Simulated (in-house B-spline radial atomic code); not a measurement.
Inner levels of curium as electrons are removed. A shift is the extra binding of the orbital against the neutral atom ([Rn] 5f5/2(6) 5f7/2(1) 6d3/2(1) 7s2). The density at the nucleus is averaged over the nuclear charge. Computed with a radial B-spline atomic code at the basis-set limit: Dirac-Hartree-Fock, jj configuration that fills j = l - 1/2 first, finite nuclei.

A number in brackets counts the electrons of a j subshell.

```json
{"ion": "Cm", "configuration": "[Rn] 5f5/2(6) 5f7/2(1) 6d3/2(1) 7s2", "shift of 5d5/2 (eV)": "0", "shift of 2s1/2 (eV)": "0", "shift of 5p3/2 (eV)": "0", "radius of 5d5/2 (bohr)": "0.81886", "radius of 2s1/2 (bohr)": "0.052882", "radius of 5p3/2 (bohr)": "0.7156", "Σ<r²> (bohr²)": "100.41", "change of density at nucleus (bohr⁻³)": "-"}
{"ion": "Cm+", "configuration": "[Rn] 5f5/2(6) 5f7/2(1) 7s2", "shift of 5d5/2 (eV)": "8.0785", "shift of 2s1/2 (eV)": "8.0622", "shift of 5p3/2 (eV)": "8.0496", "radius of 5d5/2 (bohr)": "0.81916", "radius of 2s1/2 (bohr)": "0.052882", "radius of 5p3/2 (bohr)": "0.71573", "Σ<r²> (bohr²)": "80.7", "change of density at nucleus (bohr⁻³)": "144.88"}
{"ion": "Cm2+", "configuration": "[Rn] 5f5/2(6) 5f7/2(2)", "shift of 5d5/2 (eV)": "?", "shift of 2s1/2 (eV)": "?", "shift of 5p3/2 (eV)": "?", "radius of 5d5/2 (bohr)": "?", "radius of 2s1/2 (bohr)": "?", "radius of 5p3/2 (bohr)": "?", "Σ<r²> (bohr²)": "?", "change of density at nucleus (bohr⁻³)": "?"}
{"ion": "Cm3+", "configuration": "[Rn] 5f5/2(6) 5f7/2(1)", "shift of 5d5/2 (eV)": "23.908", "shift of 2s1/2 (eV)": "23.975", "shift of 5p3/2 (eV)": "23.892", "radius of 5d5/2 (bohr)": "0.81906", "radius of 2s1/2 (bohr)": "0.052882", "radius of 5p3/2 (bohr)": "0.71558", "Σ<r²> (bohr²)": "49.99", "change of density at nucleus (bohr⁻³)": "-281.23"}
{"ion": "Cm4+", "configuration": "[Rn] 5f5/2(6)", "shift of 5d5/2 (eV)": "39.973", "shift of 2s1/2 (eV)": "41.159", "shift of 5p3/2 (eV)": "40.784", "radius of 5d5/2 (bohr)": "0.81558", "radius of 2s1/2 (bohr)": "0.052883", "radius of 5p3/2 (bohr)": "0.71431", "Σ<r²> (bohr²)": "46.026", "change of density at nucleus (bohr⁻³)": "-97.55"}
{"ion": "Cm5+", "configuration": "[Rn] 5f5/2(5)", "shift of 5d5/2 (eV)": "58.481", "shift of 2s1/2 (eV)": "60.39", "shift of 5p3/2 (eV)": "59.665", "radius of 5d5/2 (bohr)": "0.81186", "radius of 2s1/2 (bohr)": "0.052883", "radius of 5p3/2 (bohr)": "0.71282", "Σ<r²> (bohr²)": "42.734", "change of density at nucleus (bohr⁻³)": "130.57"}
{"ion": "Cm6+", "configuration": "[Rn] 5f5/2(4)", "shift of 5d5/2 (eV)": "78.108", "shift of 2s1/2 (eV)": "81.054", "shift of 5p3/2 (eV)": "79.727", "radius of 5d5/2 (bohr)": "0.80763", "radius of 2s1/2 (bohr)": "0.052883", "radius of 5p3/2 (bohr)": "0.71107", "Σ<r²> (bohr²)": "39.869", "change of density at nucleus (bohr⁻³)": "384.77"}
{"ion": "Cm7+", "configuration": "[Xe] 4f14 5d10 5f5/2(5) 6s2 6p1/2(2) 6p3/2(2)", "shift of 5d5/2 (eV)": "89.753", "shift of 2s1/2 (eV)": "93.096", "shift of 5p3/2 (eV)": "90.932", "radius of 5d5/2 (bohr)": "0.80849", "radius of 2s1/2 (bohr)": "0.052883", "radius of 5p3/2 (bohr)": "0.71341", "Σ<r²> (bohr²)": "35.538", "change of density at nucleus (bohr⁻³)": "483.69"}
{"ion": "Cm8+", "configuration": "[Xe] 4f14 5d10 5f5/2(5) 6s2 6p1/2(2) 6p3/2(1)", "shift of 5d5/2 (eV)": "106.19", "shift of 2s1/2 (eV)": "110.45", "shift of 5p3/2 (eV)": "107.38", "radius of 5d5/2 (bohr)": "0.80655", "radius of 2s1/2 (bohr)": "0.052882", "radius of 5p3/2 (bohr)": "0.7132", "Σ<r²> (bohr²)": "32.317", "change of density at nucleus (bohr⁻³)": "677.92"}
{"ion": "Cm9+", "configuration": "[Xe] 4f14 5d10 5f5/2(5) 6s2 6p1/2(2)", "shift of 5d5/2 (eV)": "123.12", "shift of 2s1/2 (eV)": "128.44", "shift of 5p3/2 (eV)": "124.34", "radius of 5d5/2 (bohr)": "0.80446", "radius of 2s1/2 (bohr)": "0.052882", "radius of 5p3/2 (bohr)": "0.7129", "Σ<r²> (bohr²)": "29.303", "change of density at nucleus (bohr⁻³)": "883.26"}
{"ion": "Cm10+", "configuration": "[Xe] 4f14 5d10 5f5/2(4) 6s2 6p1/2(2)", "shift of 5d5/2 (eV)": "145.36", "shift of 2s1/2 (eV)": "152.46", "shift of 5p3/2 (eV)": "147.1", "radius of 5d5/2 (bohr)": "0.7994", "radius of 2s1/2 (bohr)": "0.052882", "radius of 5p3/2 (bohr)": "0.71074", "Σ<r²> (bohr²)": "27.43", "change of density at nucleus (bohr⁻³)": "1192.22"}
{"ion": "Cm11+", "configuration": "[Xe] 4f14 5d10 5f5/2(3) 6s2 6p1/2(2)", "shift of 5d5/2 (eV)": "168.42", "shift of 2s1/2 (eV)": "177.65", "shift of 5p3/2 (eV)": "170.72", "radius of 5d5/2 (bohr)": "0.79407", "radius of 2s1/2 (bohr)": "0.052883", "radius of 5p3/2 (bohr)": "0.70837", "Σ<r²> (bohr²)": "25.721", "change of density at nucleus (bohr⁻³)": "1522.66"}
{"ion": "Cm12+", "configuration": "[Xe] 4f14 5d10 5f5/2(2) 6s2 6p1/2(2)", "shift of 5d5/2 (eV)": "?", "shift of 2s1/2 (eV)": "?", "shift of 5p3/2 (eV)": "?", "radius of 5d5/2 (bohr)": "?", "radius of 2s1/2 (bohr)": "?", "radius of 5p3/2 (bohr)": "?", "Σ<r²> (bohr²)": "?", "change of density at nucleus (bohr⁻³)": "?"}
{"ion": "Cm13+", "configuration": "[Xe] 4f14 5d10 5f5/2(1) 6s2 6p1/2(2)", "shift of 5d5/2 (eV)": "216.77", "shift of 2s1/2 (eV)": "231.38", "shift of 5p3/2 (eV)": "220.34", "radius of 5d5/2 (bohr)": "0.78282", "radius of 2s1/2 (bohr)": "0.052884", "radius of 5p3/2 (bohr)": "0.70304", "Σ<r²> (bohr²)": "22.696", "change of density at nucleus (bohr⁻³)": "2245.46"}
{"ion": "Cm14+", "configuration": "[Xe] 4f14 5d10 5f5/2(1) 6s2 6p1/2(1)", "shift of 5d5/2 (eV)": "?", "shift of 2s1/2 (eV)": "?", "shift of 5p3/2 (eV)": "?", "radius of 5d5/2 (bohr)": "?", "radius of 2s1/2 (bohr)": "?", "radius of 5p3/2 (bohr)": "?", "Σ<r²> (bohr²)": "?", "change of density at nucleus (bohr⁻³)": "?"}
{"ion": "Cm15+", "configuration": "[Xe] 4f14 5d10 5f5/2(1) 6s2", "shift of 5d5/2 (eV)": "259.04", "shift of 2s1/2 (eV)": "278.3", "shift of 5p3/2 (eV)": "263.25", "radius of 5d5/2 (bohr)": "0.77689", "radius of 2s1/2 (bohr)": "0.052883", "radius of 5p3/2 (bohr)": "0.70011", "Σ<r²> (bohr²)": "18.861", "change of density at nucleus (bohr⁻³)": "2055.65"}
{"ion": "Cm16+", "configuration": "[Xe] 4f14 5d10 6s2", "shift of 5d5/2 (eV)": "285.24", "shift of 2s1/2 (eV)": "308.25", "shift of 5p3/2 (eV)": "290.19", "radius of 5d5/2 (bohr)": "0.77092", "radius of 2s1/2 (bohr)": "0.052883", "radius of 5p3/2 (bohr)": "0.69702", "Σ<r²> (bohr²)": "17.682", "change of density at nucleus (bohr⁻³)": "2441.01"}
{"ion": "Cm17+", "configuration": "[Xe] 4f14 5d10 6s1", "shift of 5d5/2 (eV)": "307.99", "shift of 2s1/2 (eV)": "333.82", "shift of 5p3/2 (eV)": "313.31", "radius of 5d5/2 (bohr)": "0.76702", "radius of 2s1/2 (bohr)": "0.052883", "radius of 5p3/2 (bohr)": "0.69475", "Σ<r²> (bohr²)": "16.094", "change of density at nucleus (bohr⁻³)": "-365.02"}
{"ion": "Cm18+", "configuration": "[Xe] 4f14 5d10", "shift of 5d5/2 (eV)": "331.09", "shift of 2s1/2 (eV)": "359.9", "shift of 5p3/2 (eV)": "336.79", "radius of 5d5/2 (bohr)": "0.76312", "radius of 2s1/2 (bohr)": "0.052883", "radius of 5p3/2 (bohr)": "0.69246", "Σ<r²> (bohr²)": "14.564", "change of density at nucleus (bohr⁻³)": "-3327.24"}
{"ion": "Cm19+", "configuration": "[Xe] 4f14 5d3/2(4) 5d5/2(5)", "shift of 5d5/2 (eV)": "360.19", "shift of 2s1/2 (eV)": "396.86", "shift of 5p3/2 (eV)": "365.4", "radius of 5d5/2 (bohr)": "0.75535", "radius of 2s1/2 (bohr)": "0.052883", "radius of 5p3/2 (bohr)": "0.68822", "Σ<r²> (bohr²)": "13.75", "change of density at nucleus (bohr⁻³)": "-2981.33"}
{"ion": "Cm20+", "configuration": "[Xe] 4f14 5d3/2(4) 5d5/2(4)", "shift of 5d5/2 (eV)": "389.73", "shift of 2s1/2 (eV)": "434.61", "shift of 5p3/2 (eV)": "394.41", "radius of 5d5/2 (bohr)": "0.74821", "radius of 2s1/2 (bohr)": "0.052882", "radius of 5p3/2 (bohr)": "0.68403", "Σ<r²> (bohr²)": "12.965", "change of density at nucleus (bohr⁻³)": "-2620.41"}
```

Problem. Fill in the row of Cm2+.

Solution. shift of 5d5/2 (eV): 9.4124; shift of 2s1/2 (eV): 8.7118; shift of 5p3/2 (eV): 8.7101; radius of 5d5/2 (bohr): 0.82183; radius of 2s1/2 (bohr): 0.052882; radius of 5p3/2 (bohr): 0.71653; Σ<r²> (bohr²): 54.973; change of density at nucleus (bohr⁻³): -426.5.

Problem. Fill in the row of Cm12+.

Solution. shift of 5d5/2 (eV): 192.23; shift of 2s1/2 (eV): 203.97; shift of 5p3/2 (eV): 195.15; radius of 5d5/2 (bohr): 0.78852; radius of 2s1/2 (bohr): 0.052883; radius of 5p3/2 (bohr): 0.70579; Σ<r²> (bohr²): 24.15; change of density at nucleus (bohr⁻³): 1873.9.

Problem. Fill in the row of Cm14+.

Solution. shift of 5d5/2 (eV): 237.7; shift of 2s1/2 (eV): 254.55; shift of 5p3/2 (eV): 241.58; radius of 5d5/2 (bohr): 0.7799; radius of 2s1/2 (bohr): 0.052883; radius of 5p3/2 (bohr): 0.70161; Σ<r²> (bohr²): 20.734; change of density at nucleus (bohr⁻³): 2156.95.

Timing: 21 timed runs behind this took 0.9 to 2.6 s of wall time each (median 1.6 s), on one thread (processor not recorded).
